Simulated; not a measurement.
The numbers below are computed, except where a source is named.
The dysprosium ion Dy2+, configuration [Xe] 4f10. Level of theory: scalar-relativistic Kohn-Sham, PBE, spin-polarised, spherical densities, finite nucleus; open shells are filled with parallel spins first (spin-orbit coupling, left out, can overturn this in heavy ions); Fermi nuclear charge, rms radius 5.2218 fm (a radial shooting solver on a logarithmic mesh with Libxc functionals).

Unscreened Slater integrals over Kohn-Sham orbitals (eV). They are taken over the spin-up orbitals. Empty in this configuration: 6s.

integral,value
"F0(4f,4f)",30.111
"F2(4f,4f)",13.922
"F4(4f,4f)",8.6620
"F6(4f,4f)",6.2117
"F0(4f,5p)",19.184
"F2(4f,5p)",6.6228
"G2(4f,5p)",3.6390
"G4(4f,5p)",2.7529
"F0(4f,5s)",21.736
"G3(4f,5s)",4.2256
"F0(4f,6s)",9.4235
"G3(4f,6s)",0.40398
"F0(5p,5p)",16.071
"F2(5p,5p)",8.6323
"F0(5p,5s)",17.287
"G1(5p,5s)",11.488
"F0(5p,6s)",8.9375
"G1(5p,6s)",0.78370
"F0(5s,5s)",18.907
"F0(5s,6s)",9.1051
"G0(5s,6s)",0.42036
"F0(6s,6s)",7.2747

Derived for the open shells (J is the average intra-shell exchange parameter used in DFT+U). 4f: F4/F2 = 0.622, F6/F2 = 0.446, J = (286 F2 + 195 F4 + 250 F6)/6435 = 1.123 eV.

Timing: the run behind this took 0.31 s on one thread (processor not recorded).
